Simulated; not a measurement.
Reactions of `O[SiH2][SiH2]Cl`.

Computed with an electronic-structure code on PBE0-D4/def2-TZVP structures; ΔE is electronic, products minus reactants. CCSD(T)/CBS adds triple-zeta CCSD(T) − MP2 to the extrapolated MP2 energy (def2 sets, frozen cores). This one scheme is used for every species. Functionals use def2-TZVPP. B3LYP here is the variant with VWN-RPA as its local correlation; programs differ in this. One conformer a species, not always the lowest.

```
                                                                   reaction  CCSD/CBS(def2) (eV)  ωB97M-V (eV)  B3LYP-D4 (eV)  ωB97X-V (eV)  CCSD(T)/CBS(def2) (eV)
        `O[SiH2][SiH2]Cl` + `O[SiH](F)F` → `O[SiH2]O[SiH](F)F` + `[SiH3]Cl`                -1.46         -1.42          -1.39         -1.37                   -1.41
`O[SiH2][SiH2]Cl` + `N[Si](Cl)(Cl)Cl` → `Cl[SiH2]N[Si](Cl)(Cl)Cl` + silanol                -0.78         -0.79          -0.74         -0.73                   -0.77
            `O[SiH2][SiH2]Cl` + dimethylamine → `CN(C)[SiH2]O` + `[SiH3]Cl`                -0.79         -0.82          -0.75         -0.75                   -0.79
          `O[SiH2][SiH2]Cl` + `O[SiH](O)S` → `O[SiH](O)S[SiH2]Cl` + silanol                -0.79         -0.82          -0.76         -0.76                   -0.81
                       `O[SiH2][SiH2]Cl` + `C=N` → `C=N[SiH2][SiH2]O` + HCl                 0.64          0.62           0.58          0.62                    0.62
      `O[SiH2][SiH2]Cl` + `N[Si](O)(O)F` → `O[Si](O)(F)N[SiH2]Cl` + silanol                -0.81         -0.83          -0.78         -0.77                   -0.80
```

Largest T1 diagnostic: 0.013, for `C=N[SiH2][SiH2]O`.

Wall-clock times of runs on species here (2 to 14 atoms): PBE0-D4/def2-TZVPP single point (16 runs), 0.2 to 15 s each on 2 to 4 threads, plus one NVIDIA H100 GPU for 2 of the runs; PBE0-D4/def2-TZVP vibrational analysis (13 runs), 1.5 s to 4 min each on 2 to 4 threads, plus one NVIDIA H100 GPU for one of the runs. They ran on various AMD EPYC, Arm Neoverse and Intel Xeon processors (where recorded). Some hosts and some GPUs were shared with other jobs. The program was a development build.
